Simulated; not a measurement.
Consider the ligand exchange at the Si–C bond: `N=C([SiH3])CCl` + `BNCC` → `BN([SiH3])CC` + `N=CCCl`.

Program: an electronic-structure code. Geometries: PBE0-D4/def2-TZVP. ΔE: electronic, gas phase. CBS: MP2 limit from def2 TZ/QZ plus the TZ coupled-cluster correction, frozen cores. Functionals use def2-TZVPP. Each species was taken in one conformer, which may not be the lowest.

| level | ΔE (kJ/mol) |
| --- | --- |
| r2SCAN-D4 | -41.7 |
| PBE0-D4 | -40.2 |
| ωB97X-V | -45.6 |
| ωB97M-V | -46.0 |
| PBE | -31.9 |
| r2SCAN | -41.0 |
| CCSD/def2-TZVPP | -49.3 |
| CCSD(T)/def2-TZVPP | -48.0 |

Task: What does CCSD(T)/CBS give? (An estimate is asked.)

Result: The calculation gave: -47.1 kJ/mol. The listed levels differ from it by 5.4, 6.9, 1.5, 1.1, 15.2, 6.1, -2.2, -0.9 kJ/mol.

Largest T1 diagnostic among the species: 0.012.

The D4 term adds −4.4 kJ/mol with B3LYP and −2.4 kJ/mol with PBE0; it sums over pairs of atoms, weighted by their polarisabilities, and B3LYP, whose exchange is more repulsive, gets the larger term. From PBE to PBE0 (25 % exact exchange), in def2-TZVPP and without D4, ΔE moves by −6.0 kJ/mol.

B3LYP here is the variant with VWN-RPA as its local correlation; programs differ in this.

CCSD(T)/CBS has its own doubt, a few kJ/mol and more with outer-core shells, so smaller differences from it don't rank the levels.

Wall-clock times of runs on species here (8 to 15 atoms): PBE0-D4/def2-TZVPP single point (4 runs), 2.6 to 7 s each; PBE0-D4/def2-TZVP vibrational analysis (3 runs), 96 s to 7.2 min each. They ran on 2 to 4 threads of various Arm Neoverse processors (where recorded). Some hosts were shared, so the times are rough. The program was a development build.
